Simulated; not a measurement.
Polarisability of the hassium ion Hs+, [Rn] 5f14 6d5 7s2, at imaginary frequency. Method: scalar-relativistic Kohn-Sham, PBE, spin-unpolarised, spherical densities, finite nucleus; Fermi nuclear charge, rms radius 5.97 fm (estimated from 0.836 A^(1/3) + 0.57 fm); computed with a radial shooting solver on a logarithmic mesh with Libxc functionals. Response by self-consistent Sternheimer equations with the Hartree and adiabatic LDA kernel, the relativistic mass of each level held fixed and spin-orbit coupling left out.

w (hartree)  alpha1(iw) (bohr^3)
0.00266                    28.60
0.0143                     28.57
0.0360                     28.38
0.0697                     27.80
0.118                      26.44
0.186                      23.95
0.280                      20.26
0.413                      15.86
0.605                      11.53
0.892                      7.815
1.35                       4.923
2.12                       2.831
3.59                       1.426
6.94                      0.5650
17.5                      0.1298

Static values: alpha1 = 28.60 bohr^3 (4.239 angstrom^3; uncoupled 56.92). C6 = 309.5, triple-dipole C9 = 6078 atomic units. One-pole (London) frequency 4 C6 / (3 alpha1^2) = 0.504 hartree, against 0.519 for minus the highest occupied eigenvalue.

Timing: the run behind this took 1.2 s of wall time on one thread (processor not recorded).
